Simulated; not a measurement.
Results of a calculation; reference values are marked as such.
Species: Dy4+. Configuration: [Xe] 4f8 (the NIST ground configuration). Level of theory: non-relativistic Kohn-Sham, BLYP, spin-polarised, spherical densities, point nucleus; open shells are filled with parallel spins first (spin-orbit coupling, left out, can overturn this in heavy ions); relativity is left out, which matters for an element this heavy (a radial shooting solver on a logarithmic mesh with Libxc functionals).

Unscreened Slater integrals over Kohn-Sham orbitals (eV). They are taken over the spin-up orbitals. Empty in this configuration: 5d.

| integral | value |
|---|---|
| F0(4f,4f) | 34.397 |
| F2(4f,4f) | 16.589 |
| F4(4f,4f) | 10.456 |
| F6(4f,4f) | 7.5361 |
| F0(4f,5p) | 20.504 |
| F2(4f,5p) | 6.6981 |
| G2(4f,5p) | 2.9852 |
| G4(4f,5p) | 2.4161 |
| F0(4f,5s) | 22.095 |
| G3(4f,5s) | 3.2810 |
| F0(4f,5d) | 16.461 |
| F2(4f,5d) | 4.2418 |
| F4(4f,5d) | 2.0708 |
| G1(4f,5d) | 1.7198 |
| G3(4f,5d) | 1.5063 |
| G5(4f,5d) | 1.1770 |
| F0(5p,5p) | 16.864 |
| F2(5p,5p) | 9.1500 |
| F0(5p,5s) | 17.616 |
| G1(5p,5s) | 12.161 |
| F0(5p,5d) | 14.507 |
| F2(5p,5d) | 7.3826 |
| G1(5p,5d) | 8.9787 |
| G3(5p,5d) | 5.5910 |
| F0(5s,5s) | 18.506 |
| F0(5s,5d) | 14.938 |
| G2(5s,5d) | 6.3757 |
| F0(5d,5d) | 13.004 |
| F2(5d,5d) | 6.9150 |
| F4(5d,5d) | 4.6294 |

Derived for the open shells (J is the average intra-shell exchange parameter used in DFT+U). 4f: F4/F2 = 0.630, F6/F2 = 0.454, J = (286 F2 + 195 F4 + 250 F6)/6435 = 1.347 eV.

The calculation behind this needed 0.31 s on one thread (processor not recorded).
